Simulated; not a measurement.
C13H11IO3S⁻, that is dibenziodolium mesylate with one electron more. The state is a doublet with charge -1. Geometry PBE-D4/def2-SVP; atoms count from 1.

```
atom   x (Å)   y (Å)   z (Å)
  C1  -1.294  -2.183   5.173
  S2  -0.691  -1.550   3.569
  O3  -0.922  -2.680   2.608
  O4  -1.618  -0.356   3.339
  O5   0.735  -1.176   3.794
  H6  -0.682  -3.066   5.441
  H7  -1.178  -1.385   5.930
  H8  -2.358  -2.466   5.064
  C9   1.450  -2.681  -1.096
 C10   1.802  -2.032  -2.298
 C11   1.398  -0.713  -2.550
 C12   0.624  -0.008  -1.590
 C13   0.304  -0.700  -0.419
 C14   0.683  -2.004  -0.128
 I15  -1.042   0.983   1.117
 C16  -0.588   2.021  -0.718
 C17  -1.039   3.343  -0.867
 C18  -0.770   4.066  -2.039
 C19  -0.042   3.456  -3.074
 C20   0.407   2.138  -2.927
 C21   0.150   1.387  -1.755
 H22   1.778  -3.719  -0.917
 H23   2.404  -2.565  -3.052
 H24   1.694  -0.235  -3.499
 H25   0.374  -2.469   0.829
 H26  -1.607   3.809  -0.046
 H27  -1.128   5.103  -2.142
 H28   0.178   4.009  -4.001
 H29   0.975   1.674  -3.747
```

In the def2 sets I takes a core potential; there is no spin–orbit coupling. Single mean-field runs in def2-TZVP are fitted with def2-universal-jkfit.

(1) Estimate the Mulliken populations from the PBE0/def2-TZVP orbitals of the program.

(2) Where does the spin sit?

(3) And the Mayer bond orders between heavy atoms (over 0.3)?

## Answers

(1) 
| atom | charge (e) | spin (α − β) |
| --- | --- | --- |
| C1 | -0.38 | 0.00 |
| S2 | 0.84 | 0.00 |
| O3 | -0.55 | 0.00 |
| O4 | -0.57 | 0.01 |
| O5 | -0.53 | 0.00 |
| H6 | 0.12 | 0.00 |
| H7 | 0.12 | 0.00 |
| H8 | 0.12 | 0.00 |
| C9 | -0.13 | 0.06 |
| C10 | -0.10 | -0.05 |
| C11 | -0.25 | 0.06 |
| C12 | 0.16 | -0.07 |
| C13 | -0.03 | 0.78 |
| C14 | -0.19 | -0.07 |
| I15 | 0.09 | 0.24 |
| C16 | 0.07 | -0.02 |
| C17 | -0.19 | 0.01 |
| C18 | -0.14 | -0.01 |
| C19 | -0.11 | 0.01 |
| C20 | -0.23 | -0.01 |
| C21 | 0.08 | 0.02 |
| H22 | 0.09 | 0.01 |
| H23 | 0.08 | 0.00 |
| H24 | 0.07 | 0.01 |
| H25 | 0.17 | 0.02 |
| H26 | 0.11 | 0.01 |
| H27 | 0.09 | 0.00 |
| H28 | 0.09 | 0.00 |
| H29 | 0.09 | 0.00 |
Mulliken values depend strongly on the basis.

(2) Summed by element: C 0.69, S 0.00, O 0.01, H 0.05, I 0.24, of 1 unpaired in all. Largest on single atoms: C13 0.78, I15 0.24, C14 -0.07.

(3) C1–S2 0.88 (1.83 Å); S2–O3 1.68 (1.50 Å); S2–O4 1.53 (1.53 Å); S2–O5 1.76 (1.49 Å); C9–C10 1.38 (1.41 Å); C9–C14 1.38 (1.41 Å); C10–C11 1.48 (1.40 Å); C11–C12 1.33 (1.42 Å); C12–C13 1.40 (1.40 Å); C12–C21 0.98 (1.48 Å); C13–C14 1.49 (1.39 Å); I15–C16 0.91 (2.16 Å); C16–C17 1.43 (1.40 Å); C16–C21 1.29 (1.42 Å); C17–C18 1.40 (1.40 Å); C18–C19 1.39 (1.41 Å); C19–C20 1.46 (1.40 Å); C20–C21 1.36 (1.42 Å).
